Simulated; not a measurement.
Reaction (hydrogenolysis of a B–F bond): `COB(F)F` + H₂ → `COBF` + H–F

Isolated molecules relaxed with PBE0-D4/def2-TZVP; ΔE leaves out vibrations. CCSD(T)/CBS is the MP2 limit (def2-TZVPP, def2-QZVPP) plus CCSD(T) − MP2 in def2-TZVPP, frozen cores. This one scheme is used for every species. Functionals use def2-TZVPP. HSE06 is defined as in plane-wave codes. One conformer a species, not always the lowest.

```tsv
level	ΔE (kcal/mol)	difference from CCSD(T)/CBS
B97M-V	30.6	3.5
PBE0-D4	27.5	0.4
BHLYP-D4	29.3	2.2
ωB97M-V	28.7	1.6
PBE0	27.2	0.1
r2SCAN0	29.8	2.7
HSE06	27.2	0.1
CAM-B3LYP	28.8	1.7
LC-ωPBE	27.4	0.3
CCSD/def2-SVP	31.7	4.6
CCSD(T)/CBS	27.1	0
```

Q: What do rigid-rotor, harmonic-oscillator terms from PBE0-D4/def2-TZVP frequencies (298.15 K, 1 bar) make of the CCSD(T)/CBS value? (An estimate is asked.)

A: the program gave: ΔZPE = +3.1 kcal/mol, ΔH = +29.9 kcal/mol, ΔS = 18 J/(mol·K), ΔG = +28.6 kcal/mol.

Largest T1 diagnostic among the species: 0.013.

In def2-TZVPP, CCSD(T) changes the Hartree–Fock value by −1.4 kcal/mol (the triples alone add +0.1 kcal/mol) and MP2 changes it by −1.3 kcal/mol. Leaving LDA and LC-ωPBE aside and taking each functional with its dispersion term where it has one, the values, not all of them listed here, spread over 3.3 kcal/mol, from PBE-D4 to B97M-V. LDA lies +1.9 kcal/mol from PBE without D4.

CCSD(T)/CBS has its own doubt, a few kJ/mol and more with outer-core shells, so smaller differences from it don't rank the levels.

Wall-clock times of runs on species here (2 to 8 atoms): CCSD(T)/def2-QZVPP single point (2 runs), 0.15 to 0.75 s each; BHLYP-D4/def2-TZVPP single point (4 runs), 0.1 to 3 s each; PBE0-D4/def2-TZVP relaxation (4 runs), 0.15 to 45 s each; PBE0-D4/def2-TZVP vibrational analysis (4 runs), 0.15 s to 1.9 min each. They ran on 2 threads (processor not recorded). The program was a development build.
